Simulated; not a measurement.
Counterpoise correction, worked out

The pair of F⁻ (SMILES [F-], atom 1) and C3H6 (SMILES C1CC1, atoms 2–10), both closed shells, in one local arrangement (a lower one may exist), relaxed at PBE0-D4/def2-TZVPD:

```xyz
10
angstrom
F 1.0688 0.1737 -2.7374
C -0.4530 0.4339 -0.3604
C 0.4490 0.3579 0.8338
C -0.3752 -0.8329 0.4363
H -1.3591 1.0251 -0.2527
H 0.0508 0.4173 -1.3551
H 0.1732 0.8762 1.7481
H 1.5144 0.3276 0.6342
H 0.1326 -1.6686 -0.0321
H -1.2017 -1.1100 1.0851
```

Basis: def2-TZVPPD; cores frozen in the correlated methods.

MP2 total energies in eV:

| system | geometry | basis functions | energy |
| --- | --- | --- | --- |
| pair | pair | all | -5915.22016 |
| F⁻ | as in the pair | all (partner as ghosts) | -2714.17491 |
| C3H6 | as in the pair | all (partner as ghosts) | -3200.61026 |
| F⁻ | as in the pair | its own | -2714.14478 |
| C3H6 | as in the pair | its own | -3200.60552 |
| F⁻ | free (PBE0-D4 minimum) | its own | -2714.14478 |
| C3H6 | free (PBE0-D4 minimum) | its own | -3200.64516 |

Q: Work out the interaction energy with and without the counterpoise correction, the superposition error, and the binding energy from the relaxed fragments.

A: Without correction: -5915.22016 − (-2714.14478) − (-3200.60552) = -0.46986 eV.
With correction (each fragment in the whole basis): -5915.22016 − (-2714.17491) − (-3200.61026) = -0.43499 eV = -10.03 kcal/mol.
The superposition error is the difference, 0.03487 eV, 7 % of the uncorrected value: each fragment borrows its partner's functions.
Deformation from the free shapes: 0.00000 eV for F⁻ and 0.03964 eV for C3H6.
Binding energy from relaxed fragments: -0.43499 + 0.00000 + 0.03964 = -0.39535 eV = -9.12 kcal/mol (electronic, without zero-point energy; negative means bound). For comparison, the corrected interaction energy by CCSD(T) at an estimated basis limit (MP2 extrapolated from triple and quadruple zeta, plus CCSD(T) − MP2 in triple zeta) is -0.477 eV.

No T1 diagnostic of these runs exceeds 0.023.

For scale, one of the runs: CCSD(T)/def2-TZVPPD, 253 basis functions, launched by `dft run in.yaml --threads 4 --pin off --events-out ev --progress --plain --max-ram 9574MiB`. The run took 110 s on 4 CPU threads of an Arm Neoverse V2 (shared host), with 5.9 GiB of host memory at its peak.
